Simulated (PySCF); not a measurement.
**Spinor energies of Po⁷²⁺ (polonium, charge +72)**

Start: [Ne] 3s2. Calculated with PySCF 2.14 in an uncontracted even-tempered set (17 s from 27 bohr⁻², ratio 2.4; 14 p from 35 bohr⁻², ratio 2.4; 4 d from 110 bohr⁻², ratio 2.6; 4 f from 170 bohr⁻², ratio 2.6): generalised Hartree-Fock with the X2C-1e Hamiltonian and a Gaussian nucleus; one run each with spin-orbit coupling (SO) switched off, then screened by Boettger's factors.

| spinor shell | electrons | ε, spin-free (eV) | ε, screened SO (eV) | weight of nominal j (screened SO) | rms radius, screened SO (bohr) |
| --- | --- | --- | --- | --- | --- |
| 1s1/2 | 2 | -100404.6 | -100371.6 | 1.000 | 0.0175 |
| 2s1/2 | 2 | -23442.7 | -23434.5 | 1.000 | 0.0695 |
| 2p1/2 | 2 | -20984.5 | -22824.6 | 1.000 | 0.0586 |
| 3s1/2 | 2 | -9561.3 | -9559.9 | 1.000 | 0.167 |

Task: Where does 2p3/2 lie, and what is the 2p spin-orbit splitting (screened SO)?

Result: At -20293.6 eV, 2531.0 eV above 2p1/2.

```csv
quantity,spin-free,screened SO
E (hartree),-15389.06597,-15424.05310
M_J,0,0
⟨J²⟩,0.000,0.000
⟨L²⟩,0.000,0.062
⟨S²⟩,0.000,0.062
```

Breit and QED terms are absent; they matter most for the inner s and p1/2 levels.

Densities and radii are taken from the X2C orbitals without a picture-change correction, which distorts them close to the nucleus.

Without spin-orbit coupling the j labels of p, d and f shells carry no meaning; the spin-free column gives the mean over the occupied spinors of each nl shell.
